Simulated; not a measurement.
Reaction (ligand exchange at the Si–C bond): `BC[SiH2]S` + `C=N` → `C=N[SiH2]S` + `BC`

Calculated with an electronic-structure code (gas phase, PBE0-D4/def2-TZVP geometries, no zero-point term in ΔE). CBS: MP2 limit from def2 TZ/QZ plus the TZ coupled-cluster correction, frozen cores. This one scheme is used for every species. DFT in def2-TZVPP. HSE06 is defined as in plane-wave codes. Each species was taken in one conformer, which may not be the lowest.

Task: Is it downhill or uphill in electronic energy at CCSD(T)/CBS, and by how much? (Best estimate.)

Result: Computed: Downhill: ΔE = -23.0 kJ/mol.

Task: What do these levels give: BHLYP-D4, ωB97X-V, HSE06, LC-ωPBE, MP2/def2-SVP, CCSD(T)/def2-SVP, HF/def2-TZVPP, MP2/def2-TZVPP, SCS-MP2/def2-TZVPP, CCSD/def2-TZVPP, SCS-MP2/def2-QZVPP, MP2/CBS(def2)? (Best estimate.)

Result: the program gave: BHLYP-D4 -31.5, ωB97X-V -25.3, HSE06 -21.9, LC-ωPBE -22.6, MP2/def2-SVP -22.8, CCSD(T)/def2-SVP -19.4, HF/def2-TZVPP -38.7, MP2/def2-TZVPP -24.7, SCS-MP2/def2-TZVPP -26.8, CCSD/def2-TZVPP -23.3, SCS-MP2/def2-QZVPP -27.8, MP2/CBS(def2) -26.1 kJ/mol.

Largest T1 diagnostic among the species: 0.013.

Leaving LDA and LC-ωPBE aside and taking each functional with its dispersion term where it has one, the values, not all of them listed here, spread over 11.9 kJ/mol, from BHLYP-D4 to PBE-D4. At CCSD(T), def2-SVP lies +3.6 kJ/mol from the extrapolated value and def2-TZVPP +1.4 kJ/mol.

Wall-clock times of runs on species here (5 to 11 atoms): CCSD(T)/def2-SVP single point (4 runs), 0.6 to 4.3 s each; BHLYP-D4/def2-TZVPP single point (4 runs), 1.1 to 5.5 s each; PBE0-D4/def2-TZVP relaxation (4 runs), 8.5 to 63 s each; PBE0-D4/def2-TZVP vibrational analysis (4 runs), 11 s to 3.4 min each. They ran on 2 threads of Arm Neoverse V1 or Intel Xeon Platinum 8488C (where recorded). Some hosts were shared with other jobs. The program was a development build.
